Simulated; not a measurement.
Ionisation ladder of californium, from Cf I to Cf XXII. Each ion is in the ground configuration listed by NIST, and IE = E(next ion) - E(this ion). All-electron calculation, scalar-relativistic Kohn-Sham, PBEsol, spin-polarised, spherical densities, finite nucleus; open shells are filled with parallel spins first (spin-orbit coupling, left out, can overturn this in heavy ions); Fermi nuclear charge, rms radius 5.84 fm (estimated from 0.836 A^(1/3) + 0.57 fm). Program: a radial shooting solver on a logarithmic mesh with Libxc functionals.

| species | configuration | IE, Delta-SCF (eV) | -e(HOMO) (eV) | HOMO | IE, NIST (eV) | kind | error (eV) |
|---|---|---|---|---|---|---|---|
| Cf I | [Rn] 5f10 7s2 | 6.244 | 2.893 | 5f down | 6.282 | exp. | -0.037 |
| Cf II | [Rn] 5f10 7s1 | 12.549 | 9.411 | 5f down | 12.0 | semi-emp. | +0.549 |
| Cf III | [Rn] 5f10 | 24.066 | 17.116 | 5f down | 22.4 | semi-emp. | +1.666 |
| Cf IV | [Rn] 5f9 | 38.935 | 31.206 | 5f down | 37.7 | semi-emp. | +1.235 |
| Cf V | [Rn] 5f8 | 55.140 | 46.786 | 5f down | 52 | theory | +3.240 |
| Cf VI | [Rn] 5f7 | 77.371 | 68.225 | 5f up | 75 | theory | +2.371 |
| Cf VII | [Rn] 5f6 | 96.211 | 86.586 | 5f up | 91 | theory | +5.211 |
| Cf VIII | [Rn] 5f5 | 115.96 | 105.90 | 5f up | 113 | theory | +3.1 |
| Cf IX | [Rn] 5f4 | 142.95 | 126.08 | 5f up | 133 | theory | +10.0 |
| Cf X | [Hg] 5f7 6p2 | 144.93 | 134.52 | 5f up | 152 | theory | -7.1 |
| Cf XI | [Hg] 5f6 6p2 | 166.26 | 155.46 | 5f up | 178 | theory | -11.7 |
| Cf XII | [Hg] 5f5 6p2 | 188.35 | 177.18 | 5f up | 201 | theory | -12.7 |
| Cf XIII | [Hg] 5f4 6p2 | 211.15 | 196.82 | 6p up | 225 | theory | -13.9 |
| Cf XIV | [Hg] 5f3 6p2 | 224.23 | 215.98 | 6p up | 247 | theory | -22.8 |
| Cf XV | [Hg] 5f3 6p1 | 241.08 | 232.83 | 6p up | 265 | theory | -23.9 |
| Cf XVI | [Hg] 5f3 | 274.44 | 262.17 | 5f up | 286 | theory | -11.6 |
| Cf XVII | [Hg] 5f2 | 299.44 | 286.87 | 5f up | 310 | theory | -10.6 |
| Cf XVIII | [Hg] 5f1 | 325.01 | 312.17 | 5f up | 334 | theory | -9.0 |
| Cf XIX | [Hg] | 374.12 | 364.43 | 6s | 368 | theory | +6.1 |
| Cf XX | [Xe] 4f14 5d10 6s1 | 396.11 | 386.30 | 6s up | 390 | theory | +6.1 |
| Cf XXI | [Xe] 4f14 5d10 | 542.89 | 528.06 | 5d | 536 | theory | +6.9 |
| Cf XXII | [Xe] 4f14 5d9 | 573.54 | 558.57 | 5d down | 566 | theory | +7.5 |

Reference values: NIST Atomic Spectra Database (exp. = measured, semi-emp. = semi-empirical, theory = theoretical value adopted there). Errors are taken from the NIST values before rounding. The ionisation energy per charge of the ion left behind rises most, in proportion, at Cf XXI ([Xe] 4f14 5d10), from 19.805 to 25.852 eV. Against the entries that are not theoretical the mean signed error is +3.7 % and the largest +7.4 %. Open shells are spherical and high-spin; term and fine-structure splittings are not resolved. Spin-orbit splitting is averaged out at the scalar-relativistic level.

Timing: 23 timed runs behind this needed 0.26 to 0.35 s of wall time each (median 0.29 s), on one thread (processor not recorded).
